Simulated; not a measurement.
A nudged elastic band was laid between two geometries of CH5BFN + H2 (11 atoms, charge 0, multiplicity 1).

Computed with an electronic-structure code, RKS B3LYP-D4/def2-SVP.

| Item | Value |
| --- | --- |
| movable images | 7 |
| climbing image | yes |
| spring | 5.0 eV/Å² |
| optimiser | quadratic models (default) |
| start path | straight line |
| force threshold | 0.05 eV/Å |
| iteration limit | 60 |
| end points | relaxed |

Initial state:

```xyz
11
Properties=species:S:1:pos:R:3
B -0.035 0.479 0.076
N 0.060 0.384 1.472
H -0.722 0.138 2.064
H 0.918 0.582 1.974
F 1.082 0.837 -0.593
C -1.344 0.173 -0.742
H -1.176 -0.696 -1.403
H -2.222 -0.045 -0.115
H -1.593 1.020 -1.403
H 0.100 -3.072 1.436
H 0.142 -2.312 1.407
```

Final state:

```xyz
11
Properties=species:S:1:pos:R:3
B 0.042 -0.423 -0.108
N 0.088 -0.564 1.573
H -0.630 -1.203 1.921
H -0.055 0.352 2.008
F 1.139 0.415 -0.353
C -1.381 0.224 -0.475
H -2.241 -0.403 -0.176
H -1.522 1.227 -0.028
H -1.458 0.355 -1.568
H 0.223 -1.582 -0.483
H 1.003 -0.913 1.865
```

Question: What changes between the two ends?

Answer: Bonds broken: H10–H11. Bonds formed: B1–H10, N2–H11. CH5BFN + H2 becomes CH7BFN.

Question: Give the energies along the band, and the barrier.

Answer: The run converged. The highest image is number 4 of 0 to 8, 43.6 kcal/mol above the first end and 35.1 kcal/mol above the last; the last end lies 8.5 kcal/mol above the first. The profile has 2 maxima (images 1, 4) with wells between them (image 2): this band takes more than one step, which may be the mechanism or a detour left from its start path. Neighbouring images differ by up to 1.8 eV, so the band resolves the path poorly. Another band between the same ends (7 images) ends at a top of the same energy, where a vibrational analysis finds 1 clearly imaginary mode. The orbitals stay closed-shell, which can raise the energy where a bond breaks towards radicals; this wasn't checked here.

```tsv
image	path coordinate (Å)	energy (kcal/mol)	H10–H11 (Å)	B1–H10 (Å)	N2–H11 (Å)
0	0.00	0.0	0.76	3.80	2.70
1	1.57	0.9	0.76	3.80	2.69
2	3.14	0.0	0.76	3.98	2.70
3	4.72	1.4	0.76	2.96	2.54
4	6.29	43.6	1.04	1.46	1.33
5	7.03	14.7	1.86	1.25	1.02
6	7.77	9.9	2.40	1.23	1.02
7	8.51	9.2	2.45	1.23	1.02
8	9.25	8.5	2.56	1.23	1.02
```

Question: What is the geometry of the highest image?

Answer: 
```xyz
11
Properties=species:S:1:pos:R:3
B 0.032 -0.099 0.175
N -0.064 -0.281 1.738
H -0.966 -0.162 2.192
H 0.696 0.140 2.270
F 1.038 0.751 -0.191
C -1.349 -0.052 -0.596
H -2.046 -0.850 -0.289
H -1.843 0.918 -0.401
H -1.204 -0.133 -1.686
H 0.569 -1.443 -0.020
H 0.346 -1.301 0.983
```

Run time: 4 min on 2 threads of Intel(R) Xeon(R) Platinum 8488C (Sapphire Rapids), with other jobs on the host, peak memory 0.2 GiB.
